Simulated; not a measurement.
The numbers below are computed, except where a source is named.
Species: S I. Configuration: [Ne] 3s2 3p4. Level of theory: non-relativistic Kohn-Sham, SCAN, spin-polarised, spherical densities, point nucleus; open shells are filled with parallel spins first; meta-GGA in the generalised Kohn-Sham scheme (a radial shooting solver on a logarithmic mesh with Libxc functionals).

Normalised radial functions P(r) = r R(r), r in bohr:

```
   r/bohr * 3s up, o 3p up (the largest magnitude, 0.836, reaches the edge; | marks zero, & curves that meet)
 0.009561                             o  *
  0.01225                             o  *
   0.0157                             o   *
  0.01996                             o    *
  0.02558                             |o    *
  0.03278                             |o    *
    0.042                             |o     *
  0.05382                             | o    *
  0.06897                             |  o  *
  0.08839                             |   o*
   0.1124                             | *   o
    0.144                           * |       o
   0.1845                       *     |        o
   0.2364                   *         |          o
    0.303                *            |         o
   0.3883                 *           |       o
   0.4976                      *      |   o
   0.6325                           o | *
   0.8106                   o         |            *
    1.039           o                 |                     *
    1.331      o                      |                          *
    1.706     o                       |                         *
    2.186        o                    |                  *
    2.801              o              |           *
    3.561                    o        |     *
    4.563                        o    | *
    5.847                           o *
    7.493                             &
```

3s up: eigenvalue -18.914 eV, 2 radial nodes at r = 0.130, 0.603 bohr, <r> = 1.70 bohr, 90 % of the charge inside 2.58 bohr. 3p up: eigenvalue -8.148 eV, 1 radial node at r = 0.582 bohr, <r> = 2.03 bohr, 90 % of the charge inside 3.19 bohr.

Time and hardware: the run behind this took 0.19 s of wall time on one thread (processor not recorded).
